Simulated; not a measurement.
Neutral oganesson inside a hard spherical wall (all orbitals vanish at R), configuration held at [Rn] 5f14 6d10 7s2 7p6 and not refilled when levels cross. All-electron calculation, scalar-relativistic Kohn-Sham, PBEsol, spin-unpolarised, spherical densities, finite nucleus; Fermi nuclear charge, rms radius 6.14 fm (estimated from 0.836 A^(1/3) + 0.57 fm). Program: a radial shooting solver on a logarithmic mesh with Libxc functionals. Eigenvalues in eV, with the zero of energy where the potential of the charges vanishes at infinity; a dash marks a level that is unbound or too diffuse for the functional's potential to be trusted. A positive occupied level is held by the wall or, in an anion where self-interaction has pushed it up, behind a barrier. The pressure on the wall is -dE/dV.

| R (bohr) | E (hartree) | kinetic (hartree) | e(6p) | e(6d) | e(7s) | e(7p) | e(7d, empty) | e(6f, empty) | pressure (GPa) |
|---|---|---|---|---|---|---|---|---|---|
| free | -54145.1780 | 75541.797 | -112.02 | -36.105 | -27.819 | -7.151 | - | - | 0 |
| 20 | -54145.1780 | 75541.797 | -112.02 | -36.105 | -27.819 | -7.151 | - | - | < 0.0001 |
| 12 | -54145.1780 | 75541.797 | -112.02 | -36.104 | -27.818 | -7.150 | 1.379 | 3.547 | 0.000171 |
| 10 | -54145.1778 | 75541.799 | -112.01 | -36.094 | -27.809 | -7.142 | 1.799 | 4.682 | 0.00447 |
| 8 | -54145.1756 | 75541.821 | -111.90 | -35.987 | -27.708 | -7.053 | 2.719 | 6.428 | 0.122 |
| 6 | -54145.1375 | 75542.101 | -110.91 | -35.030 | -26.840 | -6.233 | 5.555 | 9.468 | 3.74 |
| 5 | -54145.0075 | 75542.877 | -108.96 | -33.155 | -25.183 | -4.455 | 9.702 | 12.646 | 23.1 |
| 3 | -54141.0882 | 75561.449 | -89.479 | -15.280 | -7.811 | 21.183 | 54.841 | 38.080 | 1960 |
| 2 | -54111.1533 | 75681.943 | -35.005 | 41.888 | 71.693 | 140.70 | 217.81 | 118.57 | 48500 |

Cost: 9 timed runs behind this took 0.13 to 0.15 s of wall time each (median 0.14 s), on one thread (processor not recorded).
